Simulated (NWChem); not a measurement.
```csv
,SMILES,formula,geometry optimised at
A,[CH3][Zr]([CH3])([NH2])[NH2],C2H10N2Zr,PBE-D3(BJ)/def2-SVP
B,N#CC[SiH2]F,C2H4FNSi,PBE0/def2-SVP
C,[O]=[Mo](=[S])([Cl])[CH3],CH3ClMoOS,PBE-D3(BJ)/def2-SVP
D,[CH3][Ga]([AsH2])[AsH2],CH7As2Ga,PBE0/def2-SVP
```

Rank by dipole moment, lowest first, as NWChem gives it at TPSS/def2-SVP; def2 core potentials past Kr. Flexible species stand in one conformer each, which need not be the lowest.

D (1.18 D), A (1.71 D), C (2.34 D), B (4.05 D)
